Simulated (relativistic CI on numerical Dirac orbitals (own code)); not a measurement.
**What each ingredient does to the levels of Ds XLI**

Base calculation: Dirac-Coulomb-Breit CI, separate exchange-only KLI orbitals for each configuration, model QED (radiative potential, 1s self-energy scaled to tabulated hydrogen-like ionisation energies), unscaled Slater integrals.

CI space (outside the closed core [Kr] 4d10 4f14): 5s2.5p6.5d2, 5s2.5p6.5d.5f, 5s2.5p5.5d3, 5s2.5p6.5d.5g, 5s2.5p6.5d.6s, 5s2.5p5.5d2.5f, 5s.5p6.5d3, 5s2.5p6.5f.6s, 5s2.5p6.5d.6p, 5s2.5p5.5d2.5g, 5s.5p6.5d2.5f, 5s2.5p6.5f2, 5s2.5p5.5f3, 5s2.5p6.6s2, 5s2.5p5.5f.6s2. Double excitations out of closed p, d and f shells are left out; levels of such configurations are missing from the list, as are those of other unlisted configurations, and high levels can miss mixing partners. These lack a partner that the ground configuration has and come out too high: 5s2.5p5.5d2.5g, 5s.5p6.5d2.5f.

Variants: (1) configuration mixing switched off. Shifts of the energy above 5s2.5p6.5d2 3F_2, in cm⁻¹, for the lowest level and the first level of each name with at least 55 % of one term (blank where a level changes its place among those of its configuration and J or its character, or is not in the variant):

| Level | Base | Δ(1) |
| --- | --- | --- |
| 5s2.5p6.5d2 3F_2 | 0 | 0 |
| 5s2.5p6.5d2 3P_0 | 59947 | +1000 |
| 5s2.5p6.5d2 3F_3 | 287436 | -32 |
| 5s2.5p6.5d2 3P_1 | 322798 | +1572 |
| 5s2.5p6.5d2 1G_4 | 324422 | +1706 |
| 5s2.5p6.5d2 3F_4 | 596105 | +832 |
| 5s2.5p6.5d2 1S_0 | 681987 | -2030 |
| 5s2.5p5.5d3 3P°_1 | 1891229 | -16170 |
| 5s2.5p5.5d3 3I°_7 | 1897290 | -13908 |
| 5s2.5p6.5d.5f 3H°_4 | 1905228 | -275 |

At this charge energies of transitions that change n are usually good to better than 1 %, and those within a shell (Δn = 0) to a few per cent. Terms inside the open d or f shell come out 10 to 20 % too wide with unscaled integrals.

Ionisation energy from the two ground configurations alone: base 1457.3 eV. The NIST ASD value (theoretical) is 1457 eV.

LS names give the leading component of a level, which can be under half, so a name can repeat, a term be missing and a line seem to break the LS rules.

Two timed runs behind this took 2.7 s of wall time each, on one thread of Arm Neoverse N1. The hosts were shared with other jobs, which can slow a run.
